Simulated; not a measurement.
Reaction (redistribution): `C[N](C)[Zn][OH]` + `N[Si]S` → `[OH][Zn][SH]` + `CN(C)[Si]N`

Gas-phase electronic energies from the program, PBE0-D4/def2-TZVP geometries. CCSD(T)/CBS is the MP2 limit (def2-TZVPP, def2-QZVPP) plus CCSD(T) − MP2 in def2-TZVPP, frozen cores. This one scheme is used for every species. Functionals use def2-TZVPP. Scalar relativity is left out up to krypton. Each species was taken in one conformer, which may not be the lowest.

(1) Is it downhill or uphill in electronic energy at CCSD(T)/CBS, and by how much? (Best estimate.)

(2) What do these levels give: PBE-D4, ωB97M-V, revPBE, BHLYP, CAM-B3LYP, RPA@PBE/def2-TZVPP, HF/def2-TZVPP, SCS-MP2/def2-TZVPP, CCSD/def2-TZVPP, HF/def2-QZVPP, SCS-MP2/def2-QZVPP, CCSD/CBS(def2)? (Best estimate.)

Largest T1 diagnostic among the species: 0.016.

Answers

(1) Computed: Downhill: ΔE = -21.4 kcal/mol.

(2) The calculation gave: PBE-D4 -18.7, ωB97M-V -21.1, revPBE -17.4, BHLYP -21.9, CAM-B3LYP -20.6, RPA@PBE/def2-TZVPP -18.7, HF/def2-TZVPP -23.9, SCS-MP2/def2-TZVPP -20.1, CCSD/def2-TZVPP -20.8, HF/def2-QZVPP -24.3, SCS-MP2/def2-QZVPP -20.9, CCSD/CBS(def2) -21.9 kcal/mol.

From BLYP to BHLYP (50 % exact exchange), in def2-TZVPP and without D4, ΔE moves by −3.8 kcal/mol. In def2-TZVPP, CCSD(T) changes the Hartree–Fock value by +3.5 kcal/mol (the triples alone add +0.4 kcal/mol) and MP2 changes it by +3.8 kcal/mol.

Wall times of runs on species here (5 to 13 atoms): PBE-D4/def2-TZVPP single point (4 runs), 0.9 to 3.3 s each on 2 to 4 threads; wB97M-V/def2-TZVPP single point (4 runs), 3.5 to 17 s each on 2 to 4 threads; MP2/def2-QZVPP single point, 35 s on 4 threads; CCSD(T)/def2-TZVPP single point (2 runs), 7.5 s to 4.5 min each on 4 threads. They ran on various AMD EPYC and Arm Neoverse processors. The hosts were shared with other jobs. The program was a development build.
